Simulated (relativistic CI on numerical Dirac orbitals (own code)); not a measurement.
Energy levels of Rn²⁵⁺

Method of calculation: Dirac-Coulomb-Breit CI, separate exchange-only KLI orbitals for each configuration, model QED, unscaled Slater integrals (own radial code, finite nucleus).

Configuration list (outside the closed core [Kr]): 4d10 4f14 5s, 4d10 4f14 5p, 4d10 4f13 5s2, 4d10 4f14 5d, 4d10 4f13 5s 5p, 4d10 4f14 5f, 4d10 4f14 5g, 4d10 4f13 5s 5d, 4d10 4f14 6s, 4d10 4f14 6p, 4d9 4f14 5s2, 4d10 4f13 5s 5f, 4d10 4f13 5s 6s, 4d10 4f14 6d, 4d10 4f13 5s 6p, 4d9 4f14 5s 5p, 4d10 4f14 6f, 4d10 4f14 7s, 4d10 4f13 5s 5g, 4d10 4f13 5s 6d. Double excitations out of closed p, d and f shells are left out; levels of such configurations are missing from the list, as are those of other unlisted configurations, and high levels can miss mixing partners.

The lowest level is 4d10 4f14 5s 2S_1/2, with 100 % of that term; Hund's rules for 4d10 4f14 5s give 2S with J = 1/2, in agreement.

```csv
No.,Configuration,Term,J,E (cm⁻¹),%,Lifetime (s)
1,4d10 4f14 5s,2S,1/2,0,100,
2,4d10 4f14 5p,2P°,1/2,449499,100,3.44e-11
3,4d10 4f13 5s2,2F°,7/2,648030,100,2.38e+00
4,4d10 4f13 5s2,2F°,5/2,705663,100,3.40e-04
5,4d10 4f14 5p,2P°,3/2,814833,100,5.69e-12
6,4d10 4f13 5s 5p,4D,7/2,1037905,36,5.31e-09
7,4d10 4f13 5s 5p,2G,7/2,1071060,34,1.08e-10
8,4d10 4f13 5s 5p,4G,9/2,1073344,38,9.03e-11
9,4d10 4f13 5s 5p,2D,5/2,1075633,28,8.81e-11
10,4d10 4f13 5s 5p,4G,5/2,1097793,56,9.93e-10
11,4d10 4f13 5s 5p,2D,5/2,1132752,34,1.06e-10
12,4d10 4f13 5s 5p,2G,7/2,1133043,41,8.81e-11
13,4d10 4f13 5s 5p,4F,3/2,1137167,49,8.24e-11
14,4d10 4f13 5s 5p,4G,11/2,1403459,100,2.28e-06
15,4d10 4f13 5s 5p,2D,3/2,1413899,66,1.23e-08
16,4d10 4f13 5s 5p,4D,5/2,1417581,41,4.18e-10
17,4d10 4f13 5s 5p,4F,7/2,1423332,33,4.87e-10
18,4d10 4f13 5s 5p,4F,9/2,1423987,59,7.84e-10
19,4d10 4f13 5s 5p,4D,1/2,1452114,100,2.19e-06
20,4d10 4f13 5s 5p,4D,3/2,1466088,50,3.18e-10
21,4d10 4f13 5s 5p,2G,9/2,1470486,58,1.24e-10
22,4d10 4f13 5s 5p,4F,5/2,1478438,34,4.82e-11
23,4d10 4f13 5s 5p,4F,7/2,1482220,31,2.90e-10
24,4d10 4f13 5s 5p,2D,5/2,1492775,74,3.59e-12
25,4d10 4f13 5s 5p,2G,9/2,1498029,84,3.18e-12
26,4d10 4f13 5s 5p,2F,7/2,1514330,74,2.86e-12
27,4d10 4f14 5d,2D,3/2,1522208,86,2.20e-12
28,4d10 4f13 5s 5p,2D,3/2,1550730,68,2.98e-12
29,4d10 4f13 5s 5p,2G,7/2,1556775,72,3.10e-12
30,4d10 4f13 5s 5p,2F,5/2,1571704,79,2.84e-12
31,4d10 4f14 5d,2D,5/2,1594603,99,4.15e-12
32,4d10 4f13 5s 5d,4P°,5/2,2139483,73,2.06e-12
33,4d10 4f13 5s 5d,2H°,9/2,2158325,48,1.86e-12
34,4d10 4f13 5s 5d,2P°,3/2,2161121,34,2.12e-12
35,4d10 4f13 5s 5d,4F°,7/2,2164561,40,1.89e-12
36,4d10 4f13 5s 5d,4H°,11/2,2166234,55,2.00e-12
37,4d10 4f13 5s 5d,4F°,5/2,2176589,34,2.01e-12
38,4d10 4f13 5s 5d,4F°,9/2,2179533,37,1.99e-12
39,4d10 4f13 5s 5d,2G°,7/2,2182310,34,1.96e-12
40,4d10 4f13 5s 5d,4H°,7/2,2210974,78,1.88e-12
41,4d10 4f13 5s 5d,4P°,3/2,2213416,43,2.26e-12
42,4d10 4f13 5s 5d,4D°,1/2,2216062,44,2.71e-12
43,4d10 4f13 5s 5d,4H°,13/2,2216755,100,3.76e-12
44,4d10 4f13 5s 5d,4F°,3/2,2222221,68,2.09e-12
45,4d10 4f13 5s 5d,2H°,9/2,2226199,43,2.12e-12
```

Energies count from the lowest computed level; ° marks odd parity; lifetimes are radiative, by E1, M1, E2, M2, E3 decay to levels of this space only.

The mean weight of the leading LS term, summed over parents, in these 45 levels is 61 %, and that of the leading jj configuration (from the same eigenvectors) 93 %, so jj coupling describes them better and the LS labels are nominal.

At this charge transitions that keep the count of f electrons are usually good to a few per cent. Levels that differ in their count of f electrons can be misplaced by several ten thousand cm⁻¹, since the correlation energy of f electrons is missing or only estimated; rates across such gaps can be off by orders of magnitude.

LS names give the leading component of a level, which can be under half, so a name can repeat, a term be missing and a line seem to break the LS rules.

Run time: the run behind this took 1.6 s of wall time on one thread of Intel Xeon 6975P-C (Granite Rapids). The host was shared, so the time is rough.
